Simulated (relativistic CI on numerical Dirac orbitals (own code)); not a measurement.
Level scheme of Lv¹⁵⁺

Computed by Dirac-Coulomb-Breit CI, KLI orbitals optimised for each configuration, a model potential for QED, unscaled Slater integrals (own radial code, finite nucleus).

Configurations in the expansion (outside the closed core [Xe] 4f14 5d10): 5f14.6s2.6p6.6d, 5f14.6s2.6p6.7s, 5f14.6s2.6p6.6f, 5f14.6s2.6p5.6d2, 5f14.6s2.6p6.7p, 5f14.6s2.6p6.5g, 5f14.6s2.6p6.6g, 5f14.6s2.6p5.6d.6f, 5f14.6s2.6p6.7d, 5f14.6s.6p6.6d2, 5f14.6s2.6p6.8s, 5f13.6s2.6p6.6d.5g, 5f14.6s2.6p5.6d.7s, 5f13.6s2.6p6.6d2. Double excitations out of closed p, d and f shells are left out; levels of such configurations are missing from the list, as are those of other unlisted configurations, and high levels can miss mixing partners.

The lowest level is 5f14.6s2.6p6.6d 2D_3/2, with 100 % of that term; Hund's rules for 5f14.6s2.6p6.6d give 2D with J = 3/2, in agreement.

```csv
No.,Configuration,Term,J,E (cm⁻¹),%,jj configuration (%)
1,5f14.6s2.6p6.6d,2D,3/2,0,100,6d3/2 (100)
2,5f14.6s2.6p6.6d,2D,5/2,65382,100,6d5/2 (100)
3,5f14.6s2.6p6.7s,2S,1/2,297048,100,7s (100)
4,5f14.6s2.6p6.7p,2P°,1/2,447273,96,7p1/2 (96)
5,6p5.6d2(3F),4D°,3/2,485378,44,6p3/2^3 6d3/2^2 (97)
6,6p5.6d2(3F),4D°,1/2,486719,86,6p3/2^3 6d3/2^2 (87)
7,6p5.6d2(3F),4F°,5/2,497334,37,6p3/2^3 6d3/2^2 (94)
8,6p5.6d2(3F),2G°,7/2,504769,33,6p3/2^3 6d3/2^2 (98)
9,6p5.6d2(3P),4P°,3/2,527674,27,6p3/2^3 6d3/2^2 (93)
10,6p5.6d2(3F),4D°,5/2,542412,45,6p3/2^3 6d3/2 6d5/2 (98)
11,6p5.6d2(3P),4D°,7/2,554560,40,6p3/2^3 6d3/2 6d5/2 (93)
12,6p5.6d2(3F),4G°,9/2,555178,69,6p3/2^3 6d3/2 6d5/2 (99)
13,6p5.6d2(3F),4D°,3/2,561067,41,6p3/2^3 6d3/2 6d5/2 (92)
14,6p5.6d2(3P),4P°,5/2,562495,38,6p3/2^3 6d3/2 6d5/2 (96)
15,6p5.6d2(1G),2H°,11/2,568697,59,6p3/2^3 6d3/2 6d5/2 (95)
16,6p5.6d2(3F),2G°,7/2,570736,46,6p3/2^3 6d3/2 6d5/2 (98)
17,6p5.6d2(3P),2S°,1/2,577280,31,6p3/2^3 6d3/2 6d5/2 (98)
18,6p5.6d2(3P),2D°,5/2,584572,31,6p3/2^3 6d3/2 6d5/2 (82)
19,6p5.6d2(1D),2F°,7/2,584669,34,6p3/2^3 6d3/2 6d5/2 (96)
20,6p5.6d2(3P),2D°,3/2,590379,34,6p3/2^3 6d3/2 6d5/2 (96)
21,5f14.6s2.6p6.6f,2F°,5/2,592863,32,6p3/2^3 6d3/2 6d5/2 (62)
22,6p5.6d2(1G),2G°,9/2,594081,59,6p3/2^3 6d3/2 6d5/2 (95)
23,5f14.6s2.6p6.6f,2F°,7/2,617620,47,6p3/2^3 6d5/2^2 (52)
24,6p5.6d2(3F),4G°,11/2,622453,59,6p3/2^3 6d5/2^2 (95)
25,6p5.6d2(3F),2D°,3/2,624690,48,6p3/2^3 6d3/2 6d5/2 (93)
26,6p5.6d2(1D),2D°,5/2,627897,54,6p3/2^3 6d5/2^2 (97)
27,6p5.6d2(1G),2G°,9/2,637586,49,6p3/2^3 6d5/2^2 (94)
28,6p5.6d2(1D),2P°,1/2,640779,72,6p3/2^3 6d3/2 6d5/2 (45)
29,5f14.6s2.6p6.7p,2P°,3/2,650081,97,7p3/2 (97)
30,6p5.6d2(1D),2F°,7/2,651606,41,6p3/2^3 6d5/2^2 (75)
31,6p5.6d2(3P),2P°,1/2,652828,59,6p3/2^3 6d5/2^2 (54)
32,5f14.6s2.6p6.5g,2G,7/2,668574,100,5g7/2 (100)
33,5f14.6s2.6p6.6f,2F°,5/2,671596,49,6f5/2 (49)
34,5f14.6s2.6p6.5g,2G,9/2,671803,100,5g9/2 (100)
35,6p5.6d2(1S),2P°,3/2,679966,59,6p3/2^3 6d5/2^2 (98)
36,6p5.6d2(3F),2F°,7/2,691618,31,6p3/2^3 6d5/2^2 (64)
37,6p5.6d2(3P),2P°,3/2,703011,55,6p3/2^3 6d5/2^2 (87)
38,6p5.6d2(3F),2D°,5/2,704383,58,6p3/2^3 6d5/2^2 (89)
39,5f14.6s2.6p5.6d.7s,4P°,1/2,775075,90,6p3/2^3 6d3/2 7s (98)
40,5f14.6s2.6p5.6d.7s,4P°,3/2,790507,64,6p3/2^3 6d3/2 7s (92)
41,5f14.6s2.6p5.6d.7s,4D°,5/2,802193,36,6p3/2^3 6d3/2 7s (98)
42,5f14.6s2.6p5.6d.7s,4F°,7/2,802862,51,6p3/2^3 6d3/2 7s (97)
43,5f14.6s2.6p5.6d.7s,2P°,1/2,806036,72,6p3/2^3 6d3/2 7s (94)
44,5f14.6s2.6p5.6d.7s,2D°,3/2,814901,52,6p3/2^3 6d3/2 7s (97)
45,5f14.6s2.6p5.6d.7s,2F°,5/2,815877,55,6p3/2^3 6d3/2 7s (96)
46,5f14.6s2.6p5.6d.7s,4F°,9/2,851058,100,6p3/2^3 6d5/2 7s (100)
47,5f14.6s2.6p5.6d.7s,2D°,5/2,865531,53,6p3/2^3 6d5/2 7s (96)
48,5f14.6s2.6p5.6d.7s,2F°,7/2,873629,78,6p3/2^3 6d5/2 7s (97)
49,5f14.6s2.6p6.7d,2D,3/2,875570,100,7d3/2 (100)
50,5f14.6s2.6p5.6d.7s,2D°,3/2,875827,49,6p3/2^3 6d5/2 7s (97)
51,5f14.6s2.6p5.6d.7s,4D°,7/2,879186,64,6p3/2^3 6d5/2 7s (99)
52,5f14.6s2.6p5.6d.7s,2D°,5/2,895055,58,6p3/2^3 6d5/2 7s (98)
53,5f14.6s2.6p6.7d,2D,5/2,905175,100,7d5/2 (100)
54,5f14.6s2.6p5.6d.7s,2P°,3/2,949276,56,6p3/2^3 6d5/2 7s (88)
55,5f14.6s2.6p5.6d.7s,2P°,1/2,949448,67,6p3/2^3 6d5/2 7s (92)
56,5f13.6d2(1D),2F°,7/2,954333,33,5f7/2^7 6d3/2^2 (99)
57,5f13.6d2(3F),4D°,5/2,957480,32,5f7/2^7 6d3/2^2 (96)
58,5f13.6d2(3F),4P°,3/2,959555,33,5f7/2^7 6d3/2^2 (95)
59,5f13.6d2(3F),2I°,11/2,961189,39,5f7/2^7 6d3/2^2 (98)
60,5f13.6d2(1D),2G°,9/2,962423,28,5f7/2^7 6d3/2^2 (99)
61,5f14.6s2.6p6.8s,2S,1/2,980492,100,8s (100)
62,5f13.6d2(1S),2F°,7/2,993545,28,5f7/2^7 6d3/2^2 (94)
63,5f13.6d2(3P),4F°,9/2,1017011,67,5f7/2^7 6d3/2 6d5/2 (98)
64,5f13.6d2(3F),4P°,1/2,1018654,42,5f7/2^7 6d3/2 6d5/2 (85)
65,5f13.6d2(3F),4D°,7/2,1020525,32,5f7/2^7 6d3/2 6d5/2 (90)
66,5f13.6d2(3F),4P°,5/2,1020554,27,5f7/2^7 6d3/2 6d5/2 (74)
67,5f13.6d2(3F),4I°,13/2,1021289,64,5f7/2^7 6d3/2 6d5/2 (100)
68,5f13.6d2(3F),4S°,3/2,1021689,25,5f7/2^7 6d3/2 6d5/2 (88)
69,5f13.6d2(3F),4H°,11/2,1024982,52,5f7/2^7 6d3/2 6d5/2 (100)
70,5f13.6d2(1G),2P°,1/2,1025629,54,5f5/2^5 5f7/2^8 6d3/2^2 (52)
```

Energies count from the lowest computed level; ° marks odd parity. Percentages are summed over parent terms; the parents shown are those of the largest component, closed shells are left out there. Filled j subshells are mostly left out of the jj labels.

The mean weight of the leading LS term, summed over parents, in these 70 levels is 57 %, and that of the leading jj configuration (from the same eigenvectors) 91 %, so jj coupling describes them better and the LS labels are nominal.

At this charge energies of transitions that change n are usually good to better than 1 %, and those within a shell (Δn = 0) to a few per cent. Levels and lines within the n = 5 or 6 shells can be off by up to 10 % or somewhat more, and those that change n by about 2 %, since core polarisation is missing.

LS names give the leading component of a level, which can be under half, so a name can repeat, a term be missing and a line seem to break the LS rules.

The run behind this took 2.9 s (wall time) on one thread of Arm Neoverse N1. The host was shared with other jobs, which can slow a run.
